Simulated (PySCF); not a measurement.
Highest occupied level (eV) of eight silicon and germanium compounds: PBE beside ωB97X, computed with PySCF for isolated molecules in the bases named; differences from unrounded values. The eight are the first of their class met in an unordered collection, after screening for sound electronic states; none was chosen by its value. Each molecule has one DFT geometry for both levels.

| molecule | basis | ωB97X | PBE | difference |
|---|---|---|---|---|
| CH7ClOSi3, SMILES O[C@H]1[SiH2][Si@@H](Cl)[SiH2]1 | def2-TZVP | -9.42 | -6.21 | 3.21 |
| Ge(H)(F)2(OMe) (CH4F2GeO), SMILES [GeH]([O]C)([F])[F] | def2-TZVP | -11.32 | -7.17 | 4.15 |
| C3H6N2Si, SMILES C1N=CC=N[SiH2]1 | def2-TZVP | -8.90 | -5.21 | 3.70 |
| C2H4Cl2Ge, SMILES C=[CH][GeH]([Cl])[Cl] | def2-TZVP | -10.98 | -7.38 | 3.60 |
| H7NO2Si2, SMILES O[SiH2]O[SiH2]N | def2-TZVP | -10.29 | -6.32 | 3.97 |
| C₃H₉NSi, SMILES [SiH3][C@H]1CCN1 | def2-TZVP | -8.86 | -5.09 | 3.77 |
| GeFCl3, SMILES [F][Ge]([Cl])([Cl])[Cl] | def2-TZVP | -12.29 | -8.34 | 3.95 |
| C2H8O2Si, SMILES CO[Si@@H](C)O | def2-TZVP | -10.54 | -6.52 | 4.02 |

PBE lies below ωB97X in 0 and above it in 8 of the eight; the mean signed difference is 3.80 and the largest 4.15 eV.
